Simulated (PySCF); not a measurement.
# Where the electron goes

Species: Cu(acnac)(SMe2), C₇H₁₄CuNOS (singlet state).
Geometry (PBE0-D3(BJ)/def2-SVP, Å), atoms numbered from 1 in this order:
```xyz
25
C7H14CuNOS angstrom
Cu    -1.455   -0.467    0.065
O      0.617   -0.485    0.008
C      1.255    0.607   -0.004
C      2.761    0.485   -0.044
C      0.698    1.898    0.021
C     -0.672    2.255    0.061
C     -0.995    3.730    0.060
N     -1.681    1.409    0.088
H      3.277    1.453   -0.081
H      3.102   -0.070    0.844
H      3.051   -0.114   -0.922
H      1.404    2.729    0.005
H     -0.096    4.356    0.128
H     -1.656    3.978    0.905
H     -1.531    3.998   -0.866
H     -2.576    1.890    0.112
S     -1.745   -2.689    0.022
C     -0.569   -3.121    1.331
C     -0.703   -3.027   -1.421
H      0.332   -2.502    1.218
H     -0.335   -4.194    1.284
H     -1.057   -2.898    2.290
H      0.211   -2.419   -1.350
H     -0.471   -4.101   -1.472
H     -1.277   -2.736   -2.311
```

Level of theory: TDDFT CAM-B3LYP/def2-SVPD, vertical, gas phase, core orbitals frozen in the response (PySCF 2.14.0, density-fitted response routines).

Frontier orbitals with the atoms that hold most of them (Löwdin shares over 4%, at most four atoms; ? is withheld):

```json
{"orbital": "HOMO-3", "ε (eV)": "-8.26", "atoms": "Cu1 90%"}
{"orbital": "HOMO-2", "ε (eV)": "-8.14", "atoms": "Cu1 78%, O2 7%, S17 6%"}
{"orbital": "HOMO-1", "ε (eV)": "-6.78", "atoms": "C5 31%, N8 19%, O2 13%, C3 11%"}
{"orbital": "HOMO", "ε (eV)": "-6.65", "atoms": "?"}
{"orbital": "LUMO", "ε (eV)": "0.60", "atoms": "?"}
{"orbital": "LUMO+1", "ε (eV)": "0.77", "atoms": "Cu1 42%, S17 20%, C19 6%, C18 6%"}
{"orbital": "LUMO+2", "ε (eV)": "0.95", "atoms": "S17 41%, Cu1 19%, C19 6%, C18 6%"}
```

Problem. Which atoms hold the HOMO, and with what shares?

Solution. Cu1 (bonded to N, O and S) 56%; O2 (bonded to C and Cu) 17%; S17 (bonded to 2 C and Cu) 9%; N8 (bonded to C, Cu and H) 6%.

Problem. Which atoms hold the LUMO, and with what shares?

Solution. C6 (bonded to 2 C and N) 22%; C3 (bonded to 2 C and O) 16%; N8 (bonded to C, Cu and H) 12%; O2 (bonded to C and Cu) 12%. By element: carbon 38% or more, nitrogen 12%, oxygen 12%.

Problem. How does S1 compare with the orbital gap of 7.26 eV?

Solution. S1 is at 3.84 eV (f = 0.0008), 3.42 eV below the gap, made of HOMO→LUMO (94%). Without the coupling terms of the response equations the lowest excitation would equal the gap.

Problem. One configuration dominates each of S1, S3, S4 and S7. Which, and how do the shares of the two leading atoms of either orbital change from the occupied to the empty one?

Solution. 
- S1 (3.84 eV, f 0.0008), HOMO→LUMO (94%): Cu1 56% → at most 12%, O2 17% → 12%, C6 at most 7% → 22%, C3 at most 7% → 16%; the Löwdin share of copper is 56% in HOMO and at most 12% in LUMO
- S3 (4.46 eV, f 0.206), HOMO-1→LUMO (87%): C5 31% → at most 12%, N8 19% → 12%, C6 at most 12% → 22%, C3 11% → 16%; the Löwdin share of copper is at most 12% in HOMO-1 and at most 12% in LUMO
- S4 (4.63 eV, f 0.0002), HOMO→LUMO+1 (71%): Cu1 56% → 42%, O2 17% → at most 6%, S17 9% → 20%
- S7 (5.35 eV, f 0.0027), HOMO-2→LUMO (75%): Cu1 78% → at most 12%, O2 7% → 12%, C6 at most 4% → 22%, C3 at most 4% → 16%; the Löwdin share of copper is 78% in HOMO-2 and at most 12% in LUMO

Hardware: AMD EPYC 9R45, 2 threads, on a shared host. Cost: 1.7 min wall, 3.8 min CPU (grids of density and orbitals included), 3.1 GiB resident at most.
